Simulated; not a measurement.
# Nudged elastic band run: C$_{2}$H$_{8}$AlF

The input (input.yaml):

```yaml
crystal:
  periodic: [false, false, false]
  atoms:
    - { symbol: Al, position_ang: [0.00159, -0.263328, -0.065365] }
    - { symbol: F, position_ang: [-0.003493, -0.716773, 1.540445] }
    - { symbol: C, position_ang: [1.747439, -0.069401, -0.9178] }
    - { symbol: H, position_ang: [2.172937, -1.051251, -1.164347] }
    - { symbol: H, position_ang: [1.693591, 0.502542, -1.851581] }
    - { symbol: H, position_ang: [2.467249, 0.427358, -0.256447] }
    - { symbol: C, position_ang: [-1.743757, -0.057967, -0.917195] }
    - { symbol: H, position_ang: [-2.354536, -0.961302, -0.794333] }
    - { symbol: H, position_ang: [-2.309854, 0.764487, -0.461038] }
    - { symbol: H, position_ang: [-1.666455, 0.148847, -1.990809] }
    - { symbol: H, position_ang: [0.080545, 2.359107, 0.697375] }
    - { symbol: H, position_ang: [0.060545, 2.000579, 1.350794] }
basis:
  gaussian: { orbitals: "6-31G*" }
hamiltonian:
  xc: pbe0
  dispersion: d4
neb:
  order_check: false
  images: 5
  f_tol: 0.05
  max_iterations: 60
  final_atoms:
    - { symbol: Al, position_ang: [0.00378496, -0.24010305, -0.03268869] }
    - { symbol: F, position_ang: [0.00373621, -0.66154284, 1.58213771] }
    - { symbol: C, position_ang: [1.74627051, -0.11080137, -0.90441482] }
    - { symbol: H, position_ang: [2.1605285, -1.10834308, -1.1011192] }
    - { symbol: H, position_ang: [1.69420241, 0.41382023, -1.86555657] }
    - { symbol: H, position_ang: [2.47441483, 0.41157063, -0.27248729] }
    - { symbol: C, position_ang: [-1.74088332, -0.03281201, -0.88456952] }
    - { symbol: H, position_ang: [-2.19227849, -1.01112955, -1.09482003] }
    - { symbol: H, position_ang: [-2.44449836, 0.5042189, -0.23760393] }
    - { symbol: H, position_ang: [-1.67783288, 0.5057842, -1.83710592] }
    - { symbol: H, position_ang: [0.06026734, 2.35816438, 0.56792224] }
    - { symbol: H, position_ang: [0.05808929, 2.05407157, 1.25000501] }
  initial_path:
    images:
      - { positions_ang: [[0.00159, -0.263328, -0.065365], [-0.003493, -0.716773, 1.540445], [1.747439, -0.069401, -0.9178], [2.172937, -1.051251, -1.164347], [1.693591, 0.502542, -1.851581], [2.467249, 0.427358, -0.256447], [-1.743757, -0.057967, -0.917195], [-2.354536, -0.961302, -0.794333], [-2.309854, 0.764487, -0.461038], [-1.666455, 0.148847, -1.990809], [0.080545, 2.359107, 0.697375], [0.060545, 2.000579, 1.350794]] }
      - { positions_ang: [[0.00116841, -0.17721833, -0.0446516], [-0.00159283, -0.48799691, 1.70583521], [1.73343121, -0.0439341, -0.94177519], [2.126848, -1.04651783, -1.1673202], [1.65176245, 0.5107529, -1.88791616], [2.47005208, 0.46408744, -0.30162193], [-1.73136562, -0.03611969, -0.94031998], [-2.32527025, -0.94940704, -0.78571404], [-2.31001679, 0.80415766, -0.53057944], [-1.61292994, 0.12321024, -2.01931852], [0.0818913, 2.15628271, 0.66663125], [0.06182299, 1.76560096, 1.41644962]] }
      - { positions_ang: [[0.00074681, -0.09110866, -0.02393821], [0.00030734, -0.25922081, 1.87122541], [1.71942341, -0.0184672, -0.96575039], [2.080759, -1.04178466, -1.1702934], [1.60993389, 0.51896379, -1.92425132], [2.47285516, 0.50081688, -0.34679687], [-1.71897425, -0.01427238, -0.96344496], [-2.29600449, -0.93751209, -0.77709508], [-2.31017958, 0.84382831, -0.60012088], [-1.55940488, 0.09757348, -2.04782804], [0.0832376, 1.95345841, 0.6358875], [0.06310098, 1.53062291, 1.48210524]] }
      - { positions_ang: [[0.00032522, -0.00499898, -0.00322481], [0.00220751, -0.03044472, 2.03661562], [1.70541562, 0.0069997, -0.98972558], [2.03467, -1.03705149, -1.17326661], [1.56810534, 0.52717469, -1.96058648], [2.47565824, 0.53754633, -0.3919718], [-1.70658287, 0.00757493, -0.98656995], [-2.26673874, -0.92561713, -0.76847611], [-2.31034237, 0.88349897, -0.66966232], [-1.50587982, 0.07193672, -2.07633756], [0.0845839, 1.75063412, 0.60514375], [0.06437898, 1.29564487, 1.54776086]] }
      - { positions_ang: [[0.00147847, -0.083367, -0.01304611], [0.00271708, -0.24081076, 1.88512298], [1.71903392, -0.03226732, -0.96128866], [2.07662283, -1.06081535, -1.14921747], [1.6101377, 0.48938987, -1.92890984], [2.47524377, 0.49555443, -0.35214363], [-1.71801636, -0.00588738, -0.9525698], [-2.24191866, -0.95412127, -0.87725742], [-2.35506103, 0.75707228, -0.52564286], [-1.56319751, 0.21655255, -1.99659368], [0.07647838, 1.95314421, 0.59273658], [0.06228241, 1.54845377, 1.44850891]] }
      - { positions_ang: [[0.00263171, -0.16173503, -0.0228674], [0.00322664, -0.4511768, 1.73363035], [1.73265221, -0.07153435, -0.93285174], [2.11857566, -1.08457922, -1.12516834], [1.65217005, 0.45160505, -1.89723321], [2.4748293, 0.45356253, -0.31231546], [-1.72944984, -0.0193497, -0.91856966], [-2.21709857, -0.98262541, -0.98603873], [-2.39977969, 0.63064559, -0.38162339], [-1.62051519, 0.36116838, -1.9168498], [0.06837286, 2.15565429, 0.58032941], [0.06018585, 1.80126267, 1.34925696]] }
      - { positions_ang: [[0.00378496, -0.24010305, -0.03268869], [0.00373621, -0.66154284, 1.58213771], [1.74627051, -0.11080137, -0.90441482], [2.1605285, -1.10834308, -1.1011192], [1.69420241, 0.41382023, -1.86555657], [2.47441483, 0.41157063, -0.27248729], [-1.74088332, -0.03281201, -0.88456952], [-2.19227849, -1.01112955, -1.09482003], [-2.44449836, 0.5042189, -0.23760393], [-1.67783288, 0.5057842, -1.83710592], [0.06026734, 2.35816438, 0.56792224], [0.05808929, 2.05407157, 1.25000501]] }
```

Run as:

```bash
$ dft run input.yaml --threads 1 --pin off --max-ram 2048MiB --backend cpu --events-out ev --progress --plain --runs-dir out
```

Output, in part (warnings, iteration lines, the closing report on the highest movable image, with atoms numbered from 0):

```
NEB end point (image 0): max|allowed force component| = 1.200e-2 eV/Å (the criterion of neb.relax_end_points is 1.000e-2)
NEB end point (image 6): max|allowed force component| = 2.031e-2 eV/Å (the criterion of neb.relax_end_points is 1.000e-2)
NEB iter   1: max|band force component| = 3.092e0 eV/Å  barrier→ = 1.8529 eV  barrier← = 1.8546 eV  Δτ_max = 0.2000 Å  (166 SCF iters)
NEB iter   2: max|band force component| = 2.706e0 eV/Å  barrier→ = 1.0785 eV  barrier← = 1.0803 eV  Δτ_max = 0.2000 Å  (132 SCF iters)
NEB iter   3: max|band force component| = 1.618e0 eV/Å  barrier→ = 0.6727 eV  barrier← = 0.6745 eV  Δτ_max = 0.1693 Å  (129 SCF iters)
NEB iter   4: max|band force component| = 1.418e0 eV/Å  barrier→ = 0.4334 eV  barrier← = 0.4352 eV  Δτ_max = 0.1997 Å  (117 SCF iters)
NEB iter   5: max|band force component| = 1.564e0 eV/Å  barrier→ = 0.1838 eV  barrier← = 0.1855 eV  Δτ_max = 0.0999 Å  (120 SCF iters)
NEB iter   6: max|band force component| = 5.403e-1 eV/Å  barrier→ = 0.0803 eV  barrier← = 0.0820 eV  Δτ_max = 0.2000 Å  (118 SCF iters)
NEB iter   7: max|band force component| = 7.873e-1 eV/Å  barrier→ = 0.0238 eV  barrier← = 0.0255 eV  Δτ_max = 0.1000 Å  (115 SCF iters)
NEB iter   8: max|band force component| = 5.861e-1 eV/Å  barrier→ = 0.0084 eV  barrier← = 0.0102 eV  Δτ_max = 0.1888 Å  (118 SCF iters)
NEB iter   9: max|band force component| = 3.914e-1 eV/Å  barrier→ = 0.0063 eV  barrier← = 0.0080 eV  CI = image 3  Δτ_max = 0.1737 Å  (117 SCF iters)
NEB iter  10: max|band force component| = 2.079e-1 eV/Å  barrier→ = 0.0087 eV  barrier← = 0.0105 eV  CI = image 3  Δτ_max = 0.0858 Å  (120 SCF iters)
NEB iter  11: max|band force component| = 3.763e-1 eV/Å  barrier→ = 0.0167 eV  barrier← = 0.0185 eV  CI = image 3  Δτ_max = 0.0434 Å  (115 SCF iters)
NEB iter  12: max|band force component| = 2.097e-1 eV/Å  barrier→ = 0.0048 eV  barrier← = 0.0066 eV  CI = image 3  Δτ_max = 0.0865 Å  (113 SCF iters)
NEB iter  13: max|band force component| = 2.580e-1 eV/Å  barrier→ = 0.0016 eV  barrier← = 0.0034 eV  CI = image 1  Δτ_max = 0.0434 Å  (114 SCF iters)
NEB iter  14: max|band force component| = 1.883e-1 eV/Å  barrier→ = -0.0007 eV  barrier← = 0.0011 eV  CI = image 1  Δτ_max = 0.0864 Å  (116 SCF iters)
NEB iter  15: max|band force component| = 5.824e-2 eV/Å  barrier→ = -0.0000 eV  barrier← = 0.0017 eV  CI = image 2  Δτ_max = 0.0289 Å  (111 SCF iters)
NEB iter  16: max|band force component| = 3.778e-2 eV/Å  barrier→ = -0.0003 eV  barrier← = 0.0015 eV  CI = image 2  Δτ_max = 0.0000 Å  (228 SCF iters)
Total energy: -11511.09931514 eV, -423.0250973281 hartree
Atom 0 at     0.000236    -0.259857    -0.051678 Å, force     0.000018     0.000326    -0.016341 eV/Å
Atom 1 at    -0.007139    -0.708751     1.554859 Å, force    -0.001435     0.002362     0.010036 eV/Å
Atom 2 at     1.748701    -0.075549    -0.902810 Å, force    -0.009661    -0.010740     0.006669 eV/Å
Atom 3 at     2.158557    -1.058875    -1.169352 Å, force    -0.000355     0.004748     0.000677 eV/Å
Atom 4 at     1.704307     0.515063    -1.825256 Å, force    -0.001564     0.003491     0.002405 eV/Å
Atom 5 at     2.475150     0.396402    -0.230834 Å, force     0.001615    -0.000620    -0.005016 eV/Å
Atom 6 at    -1.745022    -0.058730    -0.906646 Å, force     0.017987    -0.009761     0.014566 eV/Å
Atom 7 at    -2.336759    -0.978788    -0.820438 Å, force     0.005180     0.001595    -0.010045 eV/Å
Atom 8 at    -2.330658     0.732941    -0.422789 Å, force    -0.001633     0.005126    -0.005168 eV/Å
Atom 9 at    -1.664294     0.187998    -1.971303 Å, force    -0.010848     0.002108     0.001725 eV/Å
Atom 10 at     0.088097     2.347994     0.618026 Å, force    -0.000165     0.005112    -0.001959 eV/Å
Atom 11 at     0.054625     2.043049     1.297921 Å, force     0.000862    -0.003748     0.002451 eV/Å
Dipole moment:     0.002094     0.162057    -0.325946 e Å
```

It converged. The highest image is an end point: on this band no image between the ends rises above it.

Final band:

```json
{"image": "0", "path coordinate (Å)": "0.00", "energy (eV)": "0.000"}
{"image": "1", "path coordinate (Å)": "0.15", "energy (eV)": "0.000"}
{"image": "2", "path coordinate (Å)": "0.30", "energy (eV)": "0.000"}
{"image": "3", "path coordinate (Å)": "0.48", "energy (eV)": "-0.001"}
{"image": "4", "path coordinate (Å)": "0.66", "energy (eV)": "-0.002"}
{"image": "5", "path coordinate (Å)": "0.85", "energy (eV)": "-0.002"}
{"image": "6", "path coordinate (Å)": "1.03", "energy (eV)": "-0.002"}
```

The run took 2.6 min on 1 thread of Intel(R) Xeon(R) 6975P-C (Granite Rapids), on a shared host, peak memory 0.17 GiB.
